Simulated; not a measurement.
The gradient vanishes at this geometry of Ta(O)F3 (point group Cs).

```xyz
5

Ta    -0.0354    -0.2238     0.0582
O      0.8170     1.1384    -1.0388
F      1.1457    -1.1049     1.1873
F     -1.2592    -1.2610    -0.8760
F     -0.6681     1.4514     0.6693
```
Charge 0, spin multiplicity 3.

Question: A frequency calculation with PBE0/def2-TZVP with def2 ECPs, unrestricted follows. What does it show?

Answer: First-order saddle, 115i cm⁻¹. Modes (cm⁻¹): 115i, 144, 173, 176, 281, 632, 690, 698, 700. The lowest imaginary mode moves mainly F5, O2, F3, F4. Stepping along it and relaxing lowers the energy by 26.09 kJ/mol: the bonds are kept (that point against this one: sorted bond angles differing by up to 30°), and the point group is then Cs (minimum). At the final point <S²> = 2.00. Spin–orbit coupling is left out, which matters for heavy atoms. The multiplicity was held at 3; other spin states were not compared, and one may lie lower.
